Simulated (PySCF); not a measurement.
**Spectroscopy problems**

- σ from GIAO-PBE0/pcSseg-1
- GFN2-xTB structure
- program: PySCF
- non-relativistic Hamiltonian, fast rotation and ring inversion assumed for equivalent nuclei, isolated molecule, one computed conformer

Referencing at the same level of theory: TMS for 1H (σref 31.72) and 13C (σref 186.93). Splittings of carbon signals by F and P are missing where no couplings were computed. Where no couplings were computed, multiplicities follow the n + 1 count of equivalent neighbours, and m marks all less simple cases (inequivalent or close neighbours, rings, F or P nearby). Shifts are as computed. Against solution values, carbons near 30 ppm lie about +3 ppm off and those near 130 ppm about +5 ppm. Of 1309 compounds with measured shifts, 239 miss one by over three times the rms of a fit or turn the order of signals round; such compounds aren't used in these exercises.

Question: C$_{6}$H$_{11}$OPSi$_{2}$. 1H NMR (400 MHz, computed): δ 6.58 (m, 1H), 6.48 (m, 1H), 6.30 (m, 1H), 4.74 (m, 1H), 4.62 (m, 1H), 4.06 (m, 1H), 2.37 (s, 3H), 1.06 (m, 2H). 13C{1H} NMR (computed): δ 187.9 (C), 146.4 (CH2), 135.4 (CH), 112.8 (C), 98.4 (C), 36.6 (CH3). What is it?

Answer: `[SiH2](C=C)[Si@@H](P)C#CC(C)=O`. 6 carbon signals for 6 carbons: no two carbons are equivalent. Carbon types of the structure: 3 × C, 1 × CH, 1 × CH2, 1 × CH3, leaving 5 H on heteroatoms. δC 187.9: carbonyl carbon of an ynone. δC 146.4: terminal =CH2 carbon; an sp2 carbon of a C=C bond. δC 135.4: alkene CH; as expected for a trigonal carbon in a double bond. δC 112.8, 98.4: alkyne carbon.

This is the structure that produced the data.

Question: C$_{4}$H$_{9}$F$_{3}$Si$_{3}$. 1H NMR (400 MHz, computed): δ 5.22 (m, 1H), 4.98 (m, 2H), 4.43 (m, 2H), 1.58 (m, 1H), 1.45 (m, 3H). 13C{1H} NMR (computed): δ 170.8 (C), 135.3 (C), 20.8 (CH3), 8.9 (CH). Identify the compound.

Answer: SMILES C[C@H]1[SiH2][Si@H](C(F)=C(F)F)[SiH2]1. Rings plus π bonds: 2 (1 ring in the answer). 4 carbon signals for 4 carbons: no two carbons are equivalent. Carbon types of the structure: 2 × C, 1 × CH, 1 × CH3, leaving 5 H on heteroatoms. δC 170.8, 135.3: fully substituted alkene carbon. δC 20.8: methyl carbon; saturated and bonded to C and H only. δC 8.9: sp3 CH bonded to 2 Si; an electropositive neighbour leaves it electron-rich and shielded. δH 5.22: hydrogen on a silicon bonded to C, 2 Si, in a 4-membered ring.

The shifts were computed for this structure.

Question: C$_{5}$H$_{9}$OPSi. 1H NMR (400 MHz, computed): δ 7.69 (m, 1H), 6.60 (m, 1H), 5.10 (m, 2H), 2.55 (s, 3H), 1.17 (m, 2H). 13C{1H} NMR (computed): δ 153.6 (CH), 147.9 (C), 143.1 (C), 120.0 (CH), 13.8 (CH3). Give a structure.

Answer: `o1ccc(C)c1[SiH2]P`. 5 carbon signals for 5 carbons: no two carbons are equivalent. Carbon types of the structure: 2 × C, 2 × CH, 1 × CH3, leaving 4 H on heteroatoms. δC 153.6: aromatic CH next to the ring oxygen. δC 147.9: substituted aromatic carbon next to the ring oxygen. δC 143.1: substituted aromatic carbon. δC 120.0: aromatic CH.

The shifts were computed for this structure.

Run times: 3 timed runs behind this (PBE0/pcSseg-1 NMR shielding; inputs of 17 to 21 atoms) took 62 s to 1.9 min of wall time each, on one thread of Arm Neoverse N1. The hosts were shared with other jobs, which can slow a run.
